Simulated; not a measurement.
Reactions of `[AlH2][CH]1N[SiH2]1`.

Calculated with an electronic-structure code (gas phase, PBE0-D4/def2-TZVP geometries, no zero-point term in ΔE). CCSD(T)/CBS adds triple-zeta CCSD(T) − MP2 to the extrapolated MP2 energy (def2 sets, frozen cores). This one scheme is used for every species. Double bonds are as drawn, so ΔE can hold a change between cis and trans. DFT in def2-TZVPP. For Br, Ge outer-core shells are correlated without core-valence functions, which leaves a few kJ/mol of doubt a bond. Scalar relativity is left out up to krypton. Each species was taken in one conformer, which may not be the lowest.

```csv
reaction,CCSD/CBS(def2) (eV),MP2/CBS(def2) (eV),B2PLYP (eV),PBE-D4 (eV),CCSD(T)/CBS(def2) (eV)
`[AlH2][CH]1N[SiH2]1` + `OC=S` → `[AlH2][O]C=S` + `C1N[SiH2]1`,-1.36,-1.33,-1.39,-1.17,-1.31
`[AlH2][CH]1N[SiH2]1` + `O[SiH](O)O` → `O[SiH](O)[O][AlH2]` + `C1N[SiH2]1`,-1.61,-1.57,-1.63,-1.41,-1.56
`[AlH2][CH]1N[SiH2]1` + `F/C=C/[SiH3]` → `F/[C]([AlH2])=C\[SiH3]` + `C1N[SiH2]1`,0.08,0.11,0.06,0.09,0.09
`[AlH2][CH]1N[SiH2]1` + H–F → `[F][AlH2]` + `C1N[SiH2]1`,-1.87,-1.82,-1.94,-1.72,-1.82
`[AlH2][CH]1N[SiH2]1` + `[CH2]1[NH][AlH]1` → `[AlH2][N]1[CH2][AlH]1` + `C1N[SiH2]1`,-1.01,-1.02,-1.05,-0.91,-0.99
`[AlH2][CH]1N[SiH2]1` + `N[SiH2][GeH3]` → `[AlH2][NH][SiH2][GeH3]` + `C1N[SiH2]1`,-1.04,-1.02,-1.06,-0.94,-1.02
`[AlH2][CH]1N[SiH2]1` + `C=NO` → `C=[N][AlH2]` + `OC1N[SiH2]1`,-1.73,-1.74,-1.74,-1.51,-1.66
`[AlH2][CH]1N[SiH2]1` + H₂S → `SC1N[SiH2]1` + `[AlH3]`,0.53,0.51,0.51,0.49,0.53
`[AlH2][CH]1N[SiH2]1` + `[SiH3]CCBr` → `[AlH2][CH2]CBr` + `[SiH3]C1N[SiH2]1`,0.07,0.08,0.07,0.07,0.08
`[AlH2][CH]1N[SiH2]1` + `C[SiH2]N(C)[SiH3]` → `C[SiH2][N](C)[AlH2]` + `[SiH3]C1N[SiH2]1`,-0.44,-0.45,-0.46,-0.47,-0.45
```

Largest T1 diagnostic: 0.018, for `[AlH2][O]C=S`.

Wall times of runs on species here (2 to 16 atoms): PBE-D4/def2-TZVPP single point (25 runs), 0.2 to 3.7 s each on 2 to 4 threads, plus one NVIDIA H100 GPU for one of the runs; PBE0-D4/def2-TZVP vibrational analysis (21 runs), 1.2 s to 3.2 min each on 2 to 4 threads, plus one NVIDIA H100 GPU for one of the runs. They ran on various AMD EPYC, Arm Neoverse and Intel Xeon processors (where recorded). Some hosts and some GPUs were shared, so the times are rough. The program was a development build.
